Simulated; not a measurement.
Species: the platinum ion Pt4+. Configuration: [Xe] 4f14 5d6.

Calculated with a radial shooting solver on a logarithmic mesh with Libxc functionals: non-relativistic Kohn-Sham, SCAN, spin-polarised, spherical densities, point nucleus; open shells are filled with parallel spins first (spin-orbit coupling, left out, can overturn this in heavy ions); meta-GGA in the generalised Kohn-Sham scheme; relativity is left out, which matters for an element this heavy.

Energy parts (Ry):
part                       energy
total                 -34664.6192
kinetic                34656.3583
electron-nucleus      -82287.9896
Hartree                13636.1248
exchange-correlation    -669.1126

Orbitals (lengths in bohr, moments of r in powers of bohr; r(max) is where P^2 peaks):
orbital  occ.  eigenvalue (Ry)   r(max)   <1/r>       <r^4>
1s up       1        -5239.697  0.01288   77.45   6.396e-07
1s down     1        -5239.696  0.01288   77.45   6.396e-07
2s up       1        -876.6280  0.06998   18.24   0.0001031
2s down     1        -876.6154  0.06998   18.24   0.0001031
2p up       3        -842.1051  0.05436   18.25  0.00006468
2p down     3        -842.0894  0.05436   18.25  0.00006468
3s up       1        -207.9179   0.1913   7.062    0.003517
3s down     1        -207.9097   0.1913   7.062    0.003516
3p up       3        -191.5779   0.1801   7.003    0.003124
3p down     3        -191.5693   0.1801   7.003    0.003123
3d up       5        -161.2120   0.1420   6.925    0.002098
3d down     5        -161.1973   0.1420   6.925    0.002097
4s up       1        -46.87085   0.4276   3.078     0.07866
4s down     1        -46.84696   0.4278   3.077     0.07860
4p up       3        -39.81655   0.4275   2.985     0.08561
4p down     3        -39.79016   0.4276   2.984     0.08547
4d up       5        -26.95023   0.4213   2.797      0.1038
4d down     5        -26.91701   0.4214   2.797      0.1033
4f up       7         -9.91779   0.3802   2.436      0.1928
5s up       1         -9.87906   0.9575   1.263       2.145
4f down     7         -9.87095   0.3801   2.441      0.1869
5s down     1         -9.60501   0.9510   1.275       2.096
5p up       3         -7.64899    1.016   1.160       3.014
5p down     3         -7.35673    1.011   1.170       2.969
5d up       5         -4.09985    1.196  0.9197       7.971
5d down     1         -3.79677    1.184  0.9182       8.464

The highest occupied level is 5d down at -51.658 eV. The spin density at the nucleus is -3.694 e/bohr^3 (1s -0.130, 2s 0.195, 3s -0.419, 4s 1.030, 5s -4.369). The electron density at the nucleus is 3.404e+05 e/bohr^3. Spin moment in Bohr magnetons: 4. For comparison, the ionisation energy in NIST's Atomic Spectra Database is 56 eV (theoretical). In exact Kohn-Sham theory the highest level is minus the ionisation energy, but local and semilocal functionals leave it too shallow, through self-interaction and a potential that decays too fast; potentials with the right tail come closer. Summed over all electrons, <r^2> = 33.97 bohr^2, which gives a Langevin (diamagnetic) susceptibility term of -26.9 x 10^-6 cm^3/mol. The density falls to 0.001 e/bohr^3 at r = 3.08 bohr.

Cost: the calculation behind this needed 0.27 s of wall time on one thread of Arm Neoverse N1. The host was shared with other jobs.
